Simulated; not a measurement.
The gold ion Au+, configuration [Xe] 4f14 5d9 6p1 (not the ground configuration). Calculated with a radial shooting solver on a logarithmic mesh with Libxc functionals: Dirac Kohn-Sham, B86b exchange with PBE correlation, spin-unpolarised, spherical densities, finite nucleus; open shells fill j = l - 1/2 first; Fermi nuclear charge, rms radius 5.4371 fm.

Normalised radial functions P(r) = r R(r) (large component), r in bohr:

| r | 4f5/2 | 5d3/2 |
|---|---|---|
| 0.003508 | 0.0000 | 0.0004 |
| 0.004793 | 0.0000 | 0.0008 |
| 0.006548 | 0.0000 | 0.0016 |
| 0.008946 | 0.0001 | 0.0035 |
| 0.01222 | 0.0003 | 0.0075 |
| 0.0167 | 0.0010 | 0.0158 |
| 0.02281 | 0.0028 | 0.0322 |
| 0.03116 | 0.0082 | 0.0629 |
| 0.04257 | 0.0225 | 0.1144 |
| 0.05816 | 0.0585 | 0.1878 |
| 0.07945 | 0.1404 | 0.2648 |
| 0.1085 | 0.3052 | 0.2927 |
| 0.1483 | 0.5849 | 0.1940 |
| 0.2026 | 0.9606 | -0.0619 |
| 0.2768 | 1.3141 | -0.3527 |
| 0.3781 | 1.4580 | -0.4195 |
| 0.5166 | 1.2852 | -0.1067 |
| 0.7057 | 0.8878 | 0.4251 |
| 0.9641 | 0.4694 | 0.8285 |
| 1.317 | 0.1815 | 0.8867 |
| 1.799 | 0.0483 | 0.6695 |
| 2.458 | 0.0081 | 0.3780 |
| 3.358 | 0.0007 | 0.1562 |
| 4.588 | 0.0000 | 0.0434 |
| 6.268 | 0.0000 | 0.0070 |
| 8.563 | 0.0000 | 0.0005 |
| 11.7 | 0.0000 | 0.0000 |

4f5/2: eigenvalue -96.121 eV, 0 radial nodes, <r> = 0.495 bohr, 90 % of the charge inside 0.795 bohr. 5d3/2: eigenvalue -19.914 eV, 2 radial nodes at r = 0.190, 0.552 bohr, <r> = 1.49 bohr, 90 % of the charge inside 2.30 bohr.

Cost: the calculation behind this took 0.17 s of wall time on one thread (processor not recorded).
